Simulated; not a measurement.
Task: Species: Cf+. Configuration: [Rn] 5f9.5 7s1.5 (fractional occupations, a model configuration). Method: Dirac Kohn-Sham, PBEsol, spin-unpolarised, spherical densities, finite nucleus; open shells are shared between the two j in proportion to 2j + 1; Fermi nuclear charge, rms radius 5.84 fm (estimated from 0.836 A^(1/3) + 0.57 fm); computed with a radial shooting solver on a logarithmic mesh with Libxc functionals. Some entries of the table are withheld. Estimate them.

| orbital | occ. | eigenvalue (Ry) | r(max) (bohr) | <r^2> (bohr^2) |
|---|---|---|---|---|
| 1s1/2 | 2 | -9927.794 | 0.007216 | 0.0002183 |
| 2s1/2 | 2 | -1900.732 | 0.04399 | 0.003179 |
| 2p1/2 | 2 | -1839.673 | 0.03075 | (1) |
| 2p3/2 | 4 | -1452.844 | 0.04050 | (2) |
| 3s1/2 | 2 | -489.8232 | 0.1246 | 0.02062 |
| 3p1/2 | 2 | -461.3182 | 0.1148 | 0.01836 |
| 3p3/2 | 4 | -370.7247 | 0.1340 | 0.02441 |
| 3d3/2 | 4 | -325.5322 | 0.1025 | (3) |
| 3d5/2 | 6 | -307.8509 | 0.1075 | (4) |
| 4s1/2 | 2 | -129.7132 | 0.2765 | 0.09434 |
| 4p1/2 | 2 | (5) | 0.2716 | 0.09321 |
| 4p3/2 | 4 | (6) | 0.3082 | 0.1193 |
| 4d3/2 | 4 | -71.12077 | 0.2949 | 0.1167 |
| 4d5/2 | 6 | -66.74560 | 0.3051 | 0.1247 |
| 4f5/2 | 6 | -39.06794 | 0.2555 | 0.1142 |
| 4f7/2 | 8 | -37.86872 | 0.2599 | 0.1179 |
| 5s1/2 | 2 | -30.06676 | 0.5647 | 0.3894 |
| 5p1/2 | 2 | -24.66294 | (7) | 0.4163 |
| 5p3/2 | 4 | -18.45313 | (8) | 0.5336 |
| 5d3/2 | 4 | -10.51507 | 0.6913 | 0.6517 |
| 5d5/2 | 6 | -9.59116 | 0.7146 | 0.7006 |
| 6s1/2 | 2 | -4.77636 | 1.187 | 1.889 |
| 6p1/2 | 2 | -3.17240 | 1.287 | 2.359 |
| 6p3/2 | 4 | -2.19487 | 1.498 | 3.313 |
| 5f5/2 | 4.07143 | -1.04315 | 0.8611 | 1.621 |
| 5f7/2 | 5.42857 | -0.92024 | 0.8792 | 1.753 |
| 7s1/2 | 1.5 | -0.74183 | 3.045 | 13.50 |

Result: 
(1) 2p1/2 <r^2> (bohr^2): 0.002153
(2) 2p3/2 <r^2> (bohr^2): 0.003310
(3) 3d3/2 <r^2> (bohr^2): 0.01816
(4) 3d5/2 <r^2> (bohr^2): 0.01975
(5) 4p1/2 eigenvalue (Ry): -116.4931
(6) 4p3/2 eigenvalue (Ry): -92.12224
(7) 5p1/2 r(max) (bohr): 0.5769
(8) 5p3/2 r(max) (bohr): 0.6504

Run time: the calculation behind this took 0.28 s of wall time on one thread (processor not recorded).
